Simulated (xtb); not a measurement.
C9H8SSe, SMILES Cc1c(scc1)-c1[se]ccc1. All values are semi-empirical tight-binding results from xtb (GFN2-xTB unless named), good for trends rather than for accurate numbers. Geometry optimised at GFN2-xTB. The structure was generated by enumeration, and PubChem lists no compound with its InChIKey, so it may never have been made. Other conformers were not sampled.

Optimised geometry:

```xyz
19

C     -1.7117    -1.4862    -1.1653
C     -1.8661    -0.1307    -0.5674
C     -3.0922     0.5746    -0.5627
C     -3.0155     1.7910     0.0316
S     -1.4348     2.1254     0.6119
C     -0.8525     0.5792     0.0389
C      0.5202     0.2399     0.2493
C      1.4521     1.0342     0.8720
C      2.7478     0.4938     0.9716
C      2.8931    -0.7453     0.4334
Se     1.3161    -1.3824    -0.2919
H     -2.6576    -1.8235    -1.5807
H     -1.3836    -2.2071    -0.4120
H     -0.9632    -1.4762    -1.9618
H     -3.9970     0.1799    -0.9906
H     -3.7895     2.5195     0.1684
H      1.1984     2.0081     1.2573
H      3.5589     1.0259     1.4401
H      3.7917    -1.3340     0.4033
```

| Item | Value |
|---|---|
| point group as xtb finds it | Cs |
| orbital gap | 2.60 eV |
| zero-point energy | 85.7 kcal/mol |
| G − E(el) at 298.15 K (modified RRHO) | 62.7 kcal/mol |
| static polarisability (D4 model) | 142.9 bohr³ |
| solvation energy, GFN2-xTB/ALPB(water) | -0.1 kcal/mol |
| solvation energy, GFN2-xTB/ALPB(dmso) | -8.8 kcal/mol |

Computed atomic charges and the Wiberg bond orders between heavy atoms:
charges (e) C1 -0.10, C2 0.00, C3 -0.05, C4 -0.02, S5 -0.05, C6 0.01, C7 0.01, C8 -0.05, C9 -0.04, C10 -0.03, Se11 -0.05, H12 0.05, H13 0.06, H14 0.06, H15 0.04, H16 0.04, H17 0.04, H18 0.03, H19 0.04. Bond orders C1–C2 1.03, C2–C3 1.27, C3–C4 1.61, C4–S5 1.19, C2–C6 1.48, S5–C6 1.11, C6–C7 1.16, C7–C8 1.51, C8–C9 1.29, C9–C10 1.61, C7–Se11 1.14, C10–Se11 1.22.
